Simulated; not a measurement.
Values are calculated unless marked as measured or tabulated.
O+, configuration [He] 2p3 3s2 (not the ground configuration).

Level of theory: non-relativistic Kohn-Sham, LDA (Slater exchange, Perdew-Wang correlation), spin-polarised, spherical densities, point nucleus; open shells are filled with parallel spins first (a radial shooting solver on a logarithmic mesh with Libxc functionals).

Energy parts (eV):
total: -1936.633
kinetic: 1929.926
electron-nucleus: -4401.217
Hartree: 719.638
exchange-correlation: -184.980

Orbitals (lengths in bohr, moments of r in powers of bohr; r(max) is where P^2 peaks; r(90%) holds 90 % of the orbital's charge):
orbital  occ.  eigenvalue (eV)  r(max)     <r^4>  r(90%)    <r^2>
1s up       1        -558.4103  0.1300  0.007768   0.360  0.05450
1s down     1        -555.2270  0.1296  0.007531   0.357  0.05377
2p up       3         -46.7496  0.7101     2.468    1.55    1.090
2p down     0         -37.0448  0.7308     3.627    1.70    1.282
3s up       1         -11.7314   2.702     175.8    4.52    10.66
3s down     1         -10.8020   2.885     221.0    4.78    11.99

The highest occupied level is 3s down at -10.802 eV. The configuration is held as typed, so some empty levels lie below it. Virial ratio -V/T = 2.00348. The density falls to 0.001 e/bohr^3 at r = 4.57 bohr. The electron density at the nucleus is 296.6 e/bohr^3. Spin moment in Bohr magnetons: 3. Summed over all electrons, <r^2> = 26.03 bohr^2, which gives a Langevin (diamagnetic) susceptibility term of -20.6 x 10^-6 cm^3/mol.

Time and hardware: the calculation behind this took 0.05 s (wall time) on one thread (processor not recorded).
